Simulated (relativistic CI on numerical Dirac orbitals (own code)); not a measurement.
Method of calculation: Dirac-Coulomb-Breit CI, KLI orbitals optimised for each configuration, QED by a radiative potential, unscaled Slater integrals (own radial code, finite nucleus).

The strongest absorption lines from the ground level of an ion, among the configurations computed and to levels below about 13100 eV (vacuum wavelength in nm, gf): 0.12559 (0.3), 0.14712 (0.067), 0.17030 (1.6), 0.17531 (0.17), 0.21992 (0.62), 0.37954 (1), 1.2365 (0.58), 2.8912 (0.016).

Which ion is it?
A. Rg⁹³⁺
B. Lr⁸⁵⁺
C. Rg⁹⁵⁺
D. Rg⁹¹⁺

A. Rg⁹³⁺ has 18 electrons and the ground level 3s2.3p6 1S_0; the strongest line goes to 3s2.3p5.4d 1P°_1. The pattern of lines fixes the number of electrons, and along that sequence the line energies rise steadily with the charge (about as its square where n changes within one kind of shell, about linearly where n is kept but much faster in heavy ions where fine structure, which grows about as Z⁴, sets the gap, and irregularly where shells cross), which fixes Z. Configurations outside the model, such as inner-shell arrays, can give stronger lines. At this charge energies of transitions that change n are usually good to better than 1 %, and those within a shell (Δn = 0) to a few per cent.

LS names give the leading component of a level, which can be under half, so a name can repeat, a term be missing and a line seem to break the LS rules.

Run time: the run behind this took 2.6 s of wall time on one thread of Arm Neoverse N1. The host was shared, so the time is rough.
